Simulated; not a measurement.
SiH3F ··· CH3F

The pair of SiH3F (SMILES [SiH3]F, atoms 1–5) and CH3F (SMILES CF, atoms 6–10), both closed shells, in one local arrangement (a lower one may exist), relaxed at PBE0-D4/def2-TZVP:

```json
{"atom": "Si1", "x (Å)": "-0.1005", "y (Å)": "-0.0423", "z (Å)": "-1.9463"}
{"atom": "F2", "x (Å)": "-0.4879", "y (Å)": "1.1993", "z (Å)": "-1.0061"}
{"atom": "H3", "x (Å)": "-0.3398", "y (Å)": "0.3858", "z (Å)": "-3.3471"}
{"atom": "H4", "x (Å)": "-0.9716", "y (Å)": "-1.1895", "z (Å)": "-1.6094"}
{"atom": "H5", "x (Å)": "1.3299", "y (Å)": "-0.3648", "z (Å)": "-1.7502"}
{"atom": "C6", "x (Å)": "0.1003", "y (Å)": "0.0477", "z (Å)": "1.9785"}
{"atom": "F7", "x (Å)": "0.3791", "y (Å)": "-0.8814", "z (Å)": "0.9936"}
{"atom": "H8", "x (Å)": "1.0158", "y (Å)": "0.2506", "z (Å)": "2.5377"}
{"atom": "H9", "x (Å)": "-0.6606", "y (Å)": "-0.3651", "z (Å)": "2.6439"}
{"atom": "H10", "x (Å)": "-0.2646", "y (Å)": "0.9598", "z (Å)": "1.5052"}
```

Basis: def2-TZVPPD, with def2-QZVPPD for the basis limit; cores frozen in the correlated methods. B3LYP uses VWN-RPA correlation. Extrapolation: Hartree–Fock as exp(−7.88 √X), correlation as X^−2.97. Interaction energies count from these two fragments, frozen as in the pair, with the counterpoise correction; negative means bound.

**Question.** What is the interaction energy by CCSD(T) at an estimated basis limit (MP2 extrapolated from triple and quadruple zeta, plus CCSD(T) − MP2 in triple zeta)? (Judge from chemistry; the value comes from the calculation.)

**Answer.** The calculation gives: -11.0 kJ/mol. Hartree–Fock alone gives -3.9 kJ/mol at the basis limit. It counts from the two fragments frozen as in the pair.

The same quantity by other methods in triple zeta, and each one's difference from that estimate:
```csv
method,E_int (kJ/mol),difference
PBE-D4,-10.5,0.6
revPBE-D4,-8.8,2.2
BLYP-D4,-9.7,1.3
r2SCAN-D4,-11.5,-0.5
B97M-V,-11.1,-0.1
PBE0-D4,-10.6,0.4
B3LYP-D4,-10.9,0.1
HSE06-D4,-10.5,0.5
wB97X-V,-11.4,-0.4
wB97M-V,-11.3,-0.3
B2PLYP,-6.9,4.1
HF,-3.8,7.2
MP2,-9.2,1.8
CCSD,-9.0,2.0
CCSD(T),-9.9,1.1
```
Differences are method less estimate.

**Question.** Which atoms make the shortest contact between the fragments?

**Answer.** F2 and H10, 2.53 Å apart.

Basis-set superposition shift (counterpoise-corrected less uncorrected): CCSD(T) 2.3; MP2 2.2; HF 0.3; PBE0-D4 0.3; wB97M-V 0.4 kJ/mol.

T1 diagnostic: at most 0.012.

For scale, one of the runs: CCSD(T)/def2-TZVPPD, 267 basis functions, launched by `dft run in.yaml --threads 4 --pin off --events-out ev --progress --plain --max-ram 9574MiB`. The run took 2.8 min on 4 CPU threads of an Arm Neoverse V1 (shared host), with 6.8 GiB of host memory at its peak.
